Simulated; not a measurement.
Es, configuration [Rn] 5f11 7s2 (the NIST ground configuration).

Calculated with a radial shooting solver on a logarithmic mesh with Libxc functionals: Dirac Kohn-Sham, revPBE, spin-unpolarised, spherical densities, finite nucleus; open shells are shared between the two j in proportion to 2j + 1; Fermi nuclear charge, rms radius 5.85 fm (estimated from 0.836 A^(1/3) + 0.57 fm).

Energy parts (hartree):
total: -33970.2083
kinetic: 43414.4235
electron-nucleus: -89376.2053
Hartree: 12542.1958
exchange-correlation: -550.6223

Orbitals (lengths in bohr, moments of r in powers of bohr; r(max) is where P^2 peaks):
| orbital | occ. | eigenvalue (hartree) | <1/r> | r(max) |
|---|---|---|---|---|
| 1s1/2 | 2 | -5093.075 | 140.6 | 0.007066 |
| 2s1/2 | 2 | -978.7436 | 36.19 | 0.04325 |
| 2p1/2 | 2 | -947.5745 | 36.24 | 0.03013 |
| 2p3/2 | 4 | -743.6627 | 24.82 | 0.04002 |
| 3s1/2 | 2 | -252.6902 | 13.04 | 0.1226 |
| 3p1/2 | 2 | -238.1307 | 12.97 | 0.1129 |
| 3p3/2 | 4 | -190.2497 | 9.941 | 0.1323 |
| 3d3/2 | 4 | -167.2713 | 9.845 | 0.1011 |
| 3d5/2 | 6 | -157.9990 | 9.284 | 0.1062 |
| 4s1/2 | 2 | -67.00058 | 5.598 | 0.2720 |
| 4p1/2 | 2 | -60.22358 | 5.493 | 0.2671 |
| 4p3/2 | 4 | -47.28639 | 4.456 | 0.3039 |
| 4d3/2 | 4 | -36.55994 | 4.282 | 0.2906 |
| 4d5/2 | 6 | -34.24974 | 4.085 | 0.3008 |
| 4f5/2 | 6 | -20.11687 | 3.843 | 0.2516 |
| 4f7/2 | 8 | -19.47938 | 3.769 | 0.2559 |
| 5s1/2 | 2 | -15.28911 | 2.535 | 0.5545 |
| 5p1/2 | 2 | -12.50339 | 2.425 | 0.5661 |
| 5p3/2 | 4 | -9.18766 | 2.028 | 0.6397 |
| 5d3/2 | 4 | -5.10314 | 1.808 | 0.6784 |
| 5d5/2 | 6 | -4.61136 | 1.729 | 0.7016 |
| 6s1/2 | 2 | -2.11520 | 1.052 | 1.166 |
| 6p1/2 | 2 | -1.29321 | 0.9297 | 1.265 |
| 6p3/2 | 4 | -0.78901 | 0.7517 | 1.484 |
| 5f5/2 | 4.71429 | -0.19850 | 1.191 | 0.8395 |
| 7s1/2 | 2 | -0.14499 | 0.3197 | 3.265 |
| 5f7/2 | 6.28571 | -0.13306 | 1.147 | 0.8576 |
| 7p1/2 | 0 | -0.04679 | 0.2241 | 4.359 |
| 6d3/2 | 0 | -0.03138 | 0.3653 | 2.276 |
| 6d5/2 | 0 | -0.01769 | 0.3127 | 2.562 |

The highest occupied level is 5f7/2 at -3.621 eV. The electron density at the nucleus is 1.121e+07 e/bohr^3. The density falls to 0.001 e/bohr^3 at r = 5.05 bohr.

Cost: the run behind this took 0.21 s (wall time) on one thread (processor not recorded).
